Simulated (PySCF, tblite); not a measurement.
Isomers of C4H8ClNSi, one GFN2-xTB conformer each. Single-point energies are computed at PBE0/pcSseg-1 (PySCF, gas phase, no added dispersion term), electronic only.

Question: Rank them by PBE0/pcSseg-1 energy, lowest first (kJ/mol).
A. `[CH3:1][C@:2]([SiH3:3])([Cl:4])[CH2:5][C:6]#[N:7]` with C1–C2–C5–C6 -64°
B. `[N:1]#[C:2][CH2:3][C@@H:4]([SiH3:5])[CH2:6][Cl:7]` with C2–C3–C4–Si5 -61°, C3–C4–C6–Cl7 63°
C. `[H]/[N:5]=[CH:4]/[C:3](=[CH:2]/[CH3:1])[SiH2:6][Cl:7]` with C2–C3–C4–N5 179°, C2–C3–Si6–Cl7 104°
D. `[CH2:1]=[CH:2][CH2:3][Si@H:4]([Cl:5])[N:6]=[CH2:7]` with C1–C2–C3–Si4 110°, C2–C3–Si4–Cl5 -172°, C3–Si4–N6–C7 -118°

Answer: D (0.0), C (18.4), B (114.7), A (114.7).

As drawn, the lowest has a C=N bond and a C=C bond outside aromatic rings, which the highest lacks; the highest has a C≡N group, which the lowest lacks. Neighbours about 10 kJ/mol apart or less (N#CC[C@@H]([SiH3])CCl and C[C@]([SiH3])(Cl)CC#N) can change places with a better method, another conformer or zero-point energy. GFN2-xTB itself gives, in the same order: 0.0, 3.0, 78.0, 63.5. Both levels put the same isomer lowest; measured from each level's own lowest isomer, the values differ by up to 51.2 kJ/mol (C[C@]([SiH3])(Cl)CC#N: 63.5 against 114.7).

Q: Which frontier levels, dipoles and rotational constants go with these structures?

A: 
| SMILES | HOMO (eV, PBE0/pcSseg-1) | LUMO (eV) | dipole (D) | A, B, C (MHz) |
| --- | --- | --- | --- | --- |
| C=CC[Si@H](Cl)N=C | -7.26 | -1.20 | 2.57 | 2257, 1148, 815.3 |
| [H]/N=C/C(=C/C)[SiH2]Cl | -7.58 | -1.33 | 3.74 | 2135, 1363, 966.6 |
| N#CC[C@@H]([SiH3])CCl | -8.68 | -0.04 | 3.64 | 2066, 1230, 884.8 |
| C[C@]([SiH3])(Cl)CC#N | -8.44 | -0.48 | 1.85 | 2469, 1268, 1061 |

Q: What happens when harmonic zero-point energies from GFN2-xTB frequencies are added?

A: 
| SMILES | ZPE (kJ/mol) | electronic (kJ/mol) | with ZPE (kJ/mol) |
| --- | --- | --- | --- |
| C=CC[Si@H](Cl)N=C | 285.1 | 0.0 | 0.0 |
| [H]/N=C/C(=C/C)[SiH2]Cl | 283.0 | 18.4 | 16.2 |
| N#CC[C@@H]([SiH3])CCl | 277.9 | 114.7 | 107.5 |
| C[C@]([SiH3])(Cl)CC#N | 276.5 | 114.7 | 106.1 |

The zero-point energies span 8.6 kJ/mol. The lowest isomer stays, but the order above it changes.

Q: As an exercise, what shares would exp(−E/RT) give at 1000 K from these electronic energies alone (no entropy, no degeneracies)?

A: RT = 8.314 kJ/mol: C=CC[Si@H](Cl)N=C 90.1 %, [H]/N=C/C(=C/C)[SiH2]Cl 9.9 %, N#CC[C@@H]([SiH3])CCl under 0.1 %, C[C@]([SiH3])(Cl)CC#N under 0.1 %.

Wall time of the runs with 15 atoms in the input: PBE0/pcSseg-1 NMR shielding in PySCF (4 runs), 27 to 46 s each. They ran on one thread of various Arm Neoverse and Intel Xeon processors. Each time covers all that its run computed. The hosts were shared, so the times are rough.
